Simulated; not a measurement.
Isolated molecules relaxed with PBE0-D4/def2-TZVP; ΔE leaves out vibrations. CCSD(T)/CBS is the MP2 limit (def2-TZVPP, def2-QZVPP) plus CCSD(T) − MP2 in def2-TZVPP, frozen cores. Functionals use def2-TZVPP. B3LYP here is the variant with VWN-RPA as its local correlation; programs differ in this. Elements past krypton have def2 core potentials. For In, Se outer-core shells are correlated without core-valence functions, which leaves a few kJ/mol of doubt a bond. Scalar relativity is left out up to krypton. One conformer a species, not always the lowest.

Reaction (substitution at a C–In bond): `C=[CH][InH][CH3]` + `N#CC[SeH]` → `C[Se]CC#N` + `C=[CH][InH2]`

(1) Is it downhill or uphill in electronic energy at CCSD(T)/CBS, and by how much? (Best estimate.)

(2) What do these levels give: PBE-D4, r2SCAN-D4, B3LYP-D4, ωB97X-V, ωB97M-V, B2PLYP, r2SCAN, B3LYP, CCSD/def2-TZVPP, CCSD(T)/def2-TZVPP, HF/def2-QZVPP, MP2/CBS(def2)? (An estimate is asked.)

Largest T1 diagnostic among the species: 0.013.

Answers

(1) The program gave: Uphill: ΔE = +14.7 kJ/mol.

(2) Computed: PBE-D4 9.1, r2SCAN-D4 9.1, B3LYP-D4 9.3, ωB97X-V 8.4, ωB97M-V 10.2, B2PLYP 13.6, r2SCAN 9.7, B3LYP 13.7, CCSD/def2-TZVPP 13.9, CCSD(T)/def2-TZVPP 13.5, HF/def2-QZVPP 8.7, MP2/CBS(def2) 15.6 kJ/mol.

The D4 term adds −4.4 kJ/mol with B3LYP and −2.4 kJ/mol with PBE0; it sums over pairs of atoms, weighted by their polarisabilities, and B3LYP, whose exchange is more repulsive, gets the larger term. In def2-TZVPP, CCSD(T) changes the Hartree–Fock value by +5.0 kJ/mol (the triples alone add −0.4 kJ/mol) and MP2 changes it by +6.0 kJ/mol.

Wall times of runs on species here (7 to 11 atoms): PBE-D4/def2-TZVPP single point (4 runs), 1.3 to 3.2 s each; r2SCAN-D4/def2-TZVPP single point (4 runs), 2.9 to 6.5 s each; MP2/def2-QZVPP single point (4 runs), 9 to 45 s each; PBE0-D4/def2-TZVP vibrational analysis (3 runs), 51 s to 2.5 min each. They ran on 2 to 4 threads of various Arm Neoverse and Intel Xeon processors. The hosts were shared, and the program was a development build.
